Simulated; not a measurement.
`[SiH3]N[CH2][GeH3]` and `[SiH3]NCBCl` differ in one atom or group.

PBE0-D4/def2-TZVP geometries, multiplicity 1. Each molecule was computed in one conformer, which needn't be the lowest.

Scalar relativity is left out up to krypton.

```
                                          property  `[SiH3]N[CH2][GeH3]`
                 LUMO energy (PBE/def2-TZVPP) / eV                 -0.59
                LUMO energy (PBE0/def2-TZVPP) / eV                  0.24
             HOMO–LUMO gap (B3LYP/def2-TZVPP) / eV                  6.54
size of the dipole moment (ωB97M-V/def2-TZVPP) / D                  0.79
               HOMO–LUMO gap (PBE/def2-TZVPP) / eV                  4.87
               HOMO energy (B3LYP/def2-TZVPP) / eV                 -6.53
```

(1) What does the change do to each property? (Best estimate.)

Results:

(1) Computed: 
| property | `[SiH3]NCBCl` | shift |
| --- | --- | --- |
| LUMO energy (PBE/def2-TZVPP) / eV | -2.37 | -1.78 |
| LUMO energy (PBE0/def2-TZVPP) / eV | -1.38 | -1.62 |
| HOMO–LUMO gap (B3LYP/def2-TZVPP) / eV | 5.23 | -1.31 |
| size of the dipole moment (ωB97M-V/def2-TZVPP) / D | 1.70 | 0.91 |
| HOMO–LUMO gap (PBE/def2-TZVPP) / eV | 3.30 | -1.57 |
| HOMO energy (B3LYP/def2-TZVPP) / eV | -6.81 | -0.28 |

With PBE0 the HOMO falls by 0.30 eV and the LUMO falls by 1.62 eV, so the gap narrows by about 1.32 eV. PBE moves the HOMO by -0.21 eV and ωB97M-V by -0.35 eV. Dipoles are sizes alone; their direction can turn.

B3LYP here is the variant with VWN-RPA as its local correlation; programs differ in this.

Positive LUMOs are unbound, so they and the gaps depend on the basis.

Wall-clock times of runs on species here (12 to 13 atoms): PBE0-D4/def2-TZVPP single point (2 runs), 2.5 to 4.4 s each; B97M-V/def2-TZVPP single point, 6.5 s; wB97M-V/def2-TZVPP single point (2 runs), 8 to 16 s each; PBE0-D4/def2-TZVP relaxation (2 runs), 25 to 52 s each; PBE0-D4/def2-TZVP vibrational analysis, 2.3 min. They ran on 4 threads of Arm Neoverse V1 or Intel Xeon Platinum 8488C (where recorded). Some hosts were shared, and the program was a development build.
